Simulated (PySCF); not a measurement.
An unknown gives this computed stick spectrum. The calculation used TDDFT CAM-B3LYP/def2-SVPD, vertical, gas phase, core orbitals frozen in the response (PySCF 2.14.0, density-fitted response routines). Geometries: PBE0-D3(BJ)/def2-SVP, one conformer each.

```tsv
state	λ (nm)	f
S1	189.7	0.037
S2	185.4	0.131
S3	171.9	0.056
S4	171.2	0.019
S5	168.9	0.031
S6	167.6	0.099
```

Problem. Which candidate is it?
A. `[SiH3][SiH]([SiH3])C1CC1`
B. `N#CCC1CC1`
C. `[SiH3]NC1CC1`

Solution. A. Its S1 lies at 6.54 eV; the nearest of the others has S1 at 6.22 eV. S1 is HOMO→LUMO+1 (57%), HOMO→LUMO (21%), HOMO→LUMO+3 (13%). Löwdin shares by element: HOMO silicon 62%, carbon 9% or more (atoms not listed hold the other 29%); LUMO silicon 64%, hydrogen 11% or more (atoms not listed hold the other 25%). At the same level the other candidates give, for their lowest levels:
- `[SiH3]NC1CC1`: 199 nm (f 0.009); 174 nm (f 0.013); 170 nm (f 0.007); 169 nm (f 0.009); 166 nm (f 0.043); T1 5.93 eV; HOMO -8.25, LUMO 1.27 eV
- `N#CCC1CC1`: 162 nm (f 0.000); 155 nm (f 0.007); 155 nm (f 0.001); 150 nm (f 0.005); 147 nm (f 0.001); T1 6.31 eV; HOMO -10.19, LUMO 1.12 eV

Conformer computed: `[SiH3:1][SiH:2]([SiH3:3])[CH:4]1[CH2:5][CH2:6]1`: Si1–Si2–C4–C5 84°.
Triplets come from the Tamm–Dancoff approximation.

Timing: 3 timed runs behind this (TDDFT CAM-B3LYP/def2-SVPD; inputs of 13 to 18 atoms) took 43 s to 1.7 min of wall time each, on one thread of Intel Xeon 6975P-C (where recorded). Some hosts were shared with other jobs.
